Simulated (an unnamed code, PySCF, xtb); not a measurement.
Pulling on the Si4–H5 bond in GaH5Si (SMILES [SiH3][GaH2]) (multiplicity 1 held, fragments rigid). Energies count from the point at 1.488 Å.
Geometry at that point (charge 0, multiplicity 1):
| atom | x (Å) | y (Å) | z (Å) |
|---|---|---|---|
| Ga | 0.0214 | -0.3802 | -0.7300 |
| H | -1.2890 | -0.5161 | -1.5946 |
| H | 1.3585 | -0.9627 | -1.3251 |
| Si | -0.0393 | 0.7330 | 1.4213 |
| H | -0.0485 | 2.2044 | 1.2014 |
| H | 1.1342 | 0.4111 | 2.2710 |
| H | -1.2689 | 0.3879 | 2.1794 |

R- and RO- levels are restricted; in cc, def2 and unpolarised 6-31G sets they are followed outwards from rest. U- levels take the lowest unrestricted solution at each point, which mixes spins at long bonds. Active spaces are followed from a long bond inwards. Levels need not reach the same state.

Cores are frozen in the correlated methods. Filled d and f shells under p-block atoms count as core. Rows in LANL2DZ carry no dispersion term and start afresh at each structure. LANL2DZ brings its own core potentials from Na on.

Run with the unnamed code; PySCF for LANL2DZ rows; xtb for the GFN methods.  The GFN methods have no spin term and hold the electronic entropy of 300 K.

```csv
level,energy at R = 4.761 Å (eV)
GFN2-xTB,4.010
U-PBE/def2-TZVPP,3.648
U-r2SCAN/def2-TZVPP,3.683
R-B3LYP/LANL2DZ,[?]
U-B3LYP/def2-TZVPP,3.815
R-CCSD/def2-TZVPP,4.316
U-CCSD/def2-TZVPP,3.821
U-CCSD(T)/def2-TZVPP,3.826
"CASSCF(2,2)/def2-TZVPP",[?]
```

At this length R-CCSD ends too high (4.316 eV against 3.821 eV for U-CCSD): that is a failure of coupled cluster on a closed-shell reference for a broken bond, not the bond's true energy.

Q: Complete the blanks.

A: 
- R-B3LYP/LANL2DZ, energy at R = 4.761 Å (eV): 5.453
- CASSCF(2,2)/def2-TZVPP, energy at R = 4.761 Å (eV): 3.485

Doubts at one or more of the structures used: a spin-contaminated determinant (U-PBE/def2-TZVPP, U-r2SCAN/def2-TZVPP, U-B3LYP/def2-TZVPP, U-CCSD/def2-TZVPP, U-CCSD(T)/def2-TZVPP); other coupled-cluster roots lie near (R-CCSD/def2-TZVPP); T1 above 0.05 (R-CCSD/def2-TZVPP); a restricted determinant that unrestricted orbitals would lower (R-CCSD/def2-TZVPP).
